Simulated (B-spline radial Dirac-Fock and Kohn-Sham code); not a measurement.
Magnetic form factor of the 5d shell of Bk²³⁺

System: the Bk²³⁺ ion, [Xe] 4f14 5d6.

Input file task.json (cfg lists n, l and occupation; rrms is the nuclear radius in fm):

```json
{"items": [{
  "Z": 97,
  "q": 23,
  "cfg": [[1, 0, 2], [2, 0, 2], [2, 1, 6], [3, 0, 2], [3, 1, 6], [3, 2, 10], [4, 0, 2], [4, 1, 6], [4, 2, 10], [4, 3, 14], [5, 0, 2], [5, 1, 6], [5, 2, 6]],
  "A": 247,
  "rrms": 5.8153,
  "do": ["scatter"],
  "s": [0.0, 0.04, 0.05, 0.07, 0.08, 0.1, 0.12, 0.15, 0.19, 0.23, 0.28, 0.35, 0.42, 0.52, 0.64, 0.79, 0.97, 1.19, 1.46, 1.79, 2.2, 2.71, 3.33],
  "pz": [0, 0.1, 0.14, 0.2, 0.29, 0.41, 0.59, 0.84, 1.2, 1.7, 2.5, 3.5, 5.0, 7.1, 10.0, 15.0, 21.0, 30.0, 42.0, 60.0, 86.0],
  "hv_scatter": [1000, 2000, 5000, 8047.8, 10000, 17479.3, 100000, 200000]
}]}
```

Command: `python xray_run.py task.json out`

Method: configuration-average Dirac-Fock orbitals. Computed with a radial atomic solver. ⟨j_K⟩ is the integral of the 5d radial density with the spherical Bessel function j_K(4πsr), s = sin θ/λ.

| s (Å⁻¹) | ⟨j0⟩ | ⟨j2⟩ | ⟨j4⟩ |
| --- | --- | --- | --- |
| 0 | 1.0000 | 0.0000 | 0.0000 |
| 0.04 | 0.9934 | 0.0027 | 0.0000 |
| 0.05 | 0.9896 | 0.0041 | 0.0000 |
| 0.07 | 0.9798 | 0.0081 | 0.0000 |
| 0.08 | 0.9736 | 0.0105 | 0.0000 |
| 0.1 | 0.9591 | 0.0162 | 0.0001 |
| 0.12 | 0.9415 | 0.0231 | 0.0002 |
| 0.15 | 0.9099 | 0.0354 | 0.0004 |
| 0.19 | 0.8588 | 0.0549 | 0.0011 |
| 0.23 | 0.7990 | 0.0772 | 0.0023 |
| 0.28 | 0.7147 | 0.1074 | 0.0048 |
| 0.35 | 0.5861 | 0.1503 | 0.0108 |
| 0.42 | 0.4545 | 0.1891 | 0.0201 |
| 0.52 | 0.2799 | 0.2290 | 0.0393 |
| 0.64 | 0.1159 | 0.2439 | 0.0686 |
| 0.79 | -0.0013 | 0.2137 | 0.1055 |
| 0.97 | -0.0332 | 0.1360 | 0.1324 |
| 1.19 | 0.0047 | 0.0436 | 0.1255 |
| 1.46 | 0.0490 | -0.0083 | 0.0764 |

Radial moments of the shell: ⟨r²⟩ = 0.5650, ⟨r⁴⟩ = 0.4465, ⟨r⁶⟩ = 0.4547 in powers of bohr.
